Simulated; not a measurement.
Values are calculated unless marked as measured or tabulated.
All-electron atom: No35+ in [Kr] 4d10 4f14 5s2 5p5.

Level of theory: scalar-relativistic Kohn-Sham, exchange-only LDA, spin-polarised, spherical densities, point nucleus; open shells are filled with parallel spins first (spin-orbit coupling, left out, can overturn this in heavy ions) (a radial shooting solver on a logarithmic mesh with Libxc functionals).

Energy parts (eV):
| part | energy |
|---|---|
| total | -979539.91 |
| kinetic | 1222662.74 |
| electron-nucleus | -2467030.91 |
| Hartree | 278408.18 |
| exchange | -13579.91 |

Orbitals (lengths in bohr, moments of r in powers of bohr; <r^-3> diverges for s and p1/2; r(90%) holds 90 % of the orbital's charge):
orbital  occ.  eigenvalue (eV)  r(90%)  <r^-3>      <r^2>
1s up       1        -151502.2  0.0217       -  0.0001916
1s down     1        -151501.7  0.0217       -  0.0001916
2s up       1        -30429.05  0.0764       -   0.002825
2s down     1        -30428.77  0.0764       -   0.002825
2p up       3        -24383.30  0.0770   74820   0.002706
2p down     3        -24382.93  0.0770   74820   0.002706
3s up       1        -8741.374   0.185       -    0.01814
3s down     1        -8741.061   0.185       -    0.01814
3p up       3        -7102.359   0.199   18980    0.02046
3p down     3        -7102.028   0.199   18980    0.02046
3d up       5        -5923.516   0.188    1894    0.01719
3d down     5        -5923.200   0.188    1894    0.01719
4s up       1        -3128.665   0.383       -    0.08100
4s down     1        -3128.173   0.383       -    0.08098
4p up       3        -2590.598   0.421    5388    0.09730
4p down     3        -2590.046   0.421    5389    0.09726
4d up       5        -2138.117   0.442   504.5     0.1036
4d down     5        -2137.505   0.442   504.8     0.1036
4f up       7        -1691.442   0.435   119.1    0.09424
4f down     7        -1690.841   0.435   119.2    0.09414
5s up       1        -1473.016   0.713       -     0.2916
5s down     1        -1470.679   0.713       -     0.2914
5p up       3        -1275.472   0.785    1785     0.3526
5p down     2        -1272.933   0.785    1787     0.3525
5d up       0        -1093.009   0.848   165.3     0.4058
5d down     0        -1090.479   0.848   165.3     0.4059
6s up       0        -861.7175    1.16       -     0.7968
6s down     0        -860.1716    1.16       -     0.7984

The highest occupied level is 5p down at -1272.9 eV. The density falls to 0.001 e/bohr^3 at r = 1.28 bohr. Spin moment in Bohr magnetons: 1.

Run time: the run behind this took 0.29 s of wall time on one thread (processor not recorded).
